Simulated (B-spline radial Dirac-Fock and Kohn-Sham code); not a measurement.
# Binding energies of Md⁶²⁺

System: Md⁶²⁺, [Kr] 4d3; nuclear rms radius 5.8921 fm (A = 258).

Input of the calculation (task.json; shells as n, l, electrons):

```json
{"items": [{
  "Z": 101,
  "q": 62,
  "cfg": [[1, 0, 2], [2, 0, 2], [2, 1, 6], [3, 0, 2], [3, 1, 6], [3, 2, 10], [4, 0, 2], [4, 1, 6], [4, 2, 3]],
  "A": 258,
  "rrms": 5.8921,
  "do": ["binding"]
}]}
```

Launch: `python xray_run.py task.json out`

These are calculated numbers from a radial atomic solver; the model is Dirac-Fock (average of configuration) total-energy differences with a finite nucleus, the Breit interaction including its frequency dependence, and self-energy and vacuum-polarisation corrections. Electron correlation is not included. Energies are counted from the vacuum level.

All terms are in eV, carry their sign (relaxation lowers the binding energy) and add up to the binding energy; ⟨r⟩ is the mean radius of the orbital in the initial state.

```
  subshell  −ε (Koopmans)  relaxation    Breit      QED  binding energy  ⟨r⟩ (bohr)
    K (1s)       150361.5      -73.52  -672.58  -359.04        149256.3       0.012
   L1 (2s)        32297.2      -29.24   -89.82   -63.47         32114.6       0.049
L2 (2p1/2)        31352.7      -35.43  -146.82    -8.28         31162.2       0.039
L3 (2p3/2)        25180.2      -27.75   -72.76    -9.04         25070.7       0.050
   M1 (3s)        11068.4       -7.45   -20.23   -15.25         11025.5       0.126
M2 (3p1/2)        10646.4       -8.65   -32.56    -2.50         10602.7       0.117
M3 (3p3/2)         9132.6       -6.47   -15.70    -2.69          9107.7       0.137
M4 (3d3/2)         8498.6       -8.74   -14.25     0.90          8476.5       0.117
M5 (3d5/2)         8209.6       -7.91    -9.78     0.22          8192.1       0.123
   N1 (4s)         5183.5       -1.13    -6.71    -5.01          5170.7       0.254
N2 (4p1/2)         4981.6       -1.31   -10.47    -0.79          4969.1       0.249
N3 (4p3/2)         4476.2       -0.97    -4.98    -0.91          4469.3       0.277
 N4,5 (4d)         4143.0       -1.07    -3.40     0.13          4138.6       0.272
```

For the deepest level, K (1s), the Breit terms make up -0.451 % of the binding energy, QED -0.241 % and orbital relaxation -0.049 %.

Spin-orbit splittings: 2p 6091.5 eV, 3p 1495.0 eV, 3d 284.3 eV, 4p 499.7 eV.

Going to the tabulated ground configuration of the next ion removes an electron from N4,5 (4d), computed at 4138.6 eV. NIST lists 4194 ± 15 eV as the ionisation energy of this species (theoretical), +55.36 eV from the computed value. Where a p, d or f shell is open in either ion the computed value averages over both j values and all terms, while the table refers to the lowest levels; that difference holds spin-orbit splitting (largest in heavy or highly charged ions), term energies where several electrons share open shells, and correlation, and it can reach 10 % or more.
